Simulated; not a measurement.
The numbers below are computed, except where a source is named.
Problem. Species: At II. Configuration: [Xe] 4f14 5d9 6s2 6p5 (not the ground configuration). Code: a radial shooting solver on a logarithmic mesh with Libxc functionals. Model: scalar-relativistic Kohn-Sham, PBE, spin-unpolarised, spherical densities, finite nucleus; Fermi nuclear charge, rms radius 5.5391 fm. Some entries of the table are withheld. Estimate them.

| orbital | occ. | eigenvalue (hartree) | r(max) (bohr) | <1/r> (bohr^-1) |
|---|---|---|---|---|
| 1s | 2 | -3523.276 | 0.009303 | 107.2 |
| 2s | 2 | -639.2923 | 0.05433 | 25.21 |
| 2p | 6 | (1) | 0.04556 | 21.86 |
| 3s | 2 | -156.4328 | 0.1533 | 9.337 |
| 3p | 6 | -129.3952 | 0.1542 | 8.373 |
| 3d | 10 | -103.0182 | (2) | 7.834 |
| 4s | 2 | (3) | 0.3434 | 4.040 |
| 4p | 6 | -28.42907 | 0.3636 | 3.613 |
| 4d | 10 | -18.54540 | 0.3684 | (4) |
| 4f | 14 | -7.73243 | 0.3275 | 2.884 |
| 5s | 2 | -7.40733 | 0.7355 | 1.746 |
| 5p | 6 | (5) | 0.8179 | 1.507 |
| 5d | 9 | -1.96435 | 0.9577 | 1.190 |
| 6s | 2 | -1.10263 | 1.675 | 0.6910 |
| 6p | 5 | -0.57925 | 2.060 | 0.5341 |

Solution. 
(1) 2p eigenvalue (hartree): -544.0466
(2) 3d r(max) (bohr): 0.1257
(3) 4s eigenvalue (hartree): -37.28881
(4) 4d <1/r> (bohr^-1): 3.256
(5) 5p eigenvalue (hartree): -4.83764

Run time: the calculation behind this took 0.16 s on one thread (processor not recorded).
